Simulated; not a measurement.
These are the eigenvalues of the occupied orbitals of an atom or ion with whole-number occupations (hartree). Calculated with a radial shooting solver on a logarithmic mesh with Libxc functionals: Dirac Kohn-Sham, PBE, spin-unpolarised, spherical densities, finite nucleus; Fermi nuclear charge, rms radius of each element as measured or else 0.836 A^(1/3) + 0.57 fm.

orbital  eigenvalue
1s1/2     -4596.732
2s1/2     -869.2939
2p1/2     -840.2400
2p3/2     -675.0846
3s1/2     -221.8383
3p1/2     -208.3582
3p3/2     -169.9846
3d3/2     -148.4757
3d5/2     -140.8305
4s1/2     -57.70551
4p1/2     -51.52112
4p3/2     -41.35509
4d3/2     -31.47585
4d5/2     -29.62547
4f5/2     -16.62262
4f7/2     -16.12713
5s1/2     -13.11517
5p1/2     -10.64707
5p3/2      -8.14897
5d3/2      -4.51847
5d5/2      -4.14646
6s1/2      -2.08485
6p1/2      -1.37017
6p3/2      -0.98105
5f5/2      -0.34402
7s1/2      -0.33188
5f7/2      -0.30136

Which element is it, and in what charge state? The configuration may be excited. Open shells, if any, are shared by 2j + 1.

Answer. Z = 95, americium, charge +1: Am+ in [Rn] 5f7 7s1. The list shows which subshells hold electrons but not how many an open one holds; the 1s level, -4596.7 hartree, gives Z - s = 95.9 by -(Z - s)^2/2, which with screening and relativity narrows Z to a few neighbours, and the depths of the outer levels then fix element, charge and occupations together.

The run behind this took 0.22 s on one thread (processor not recorded).
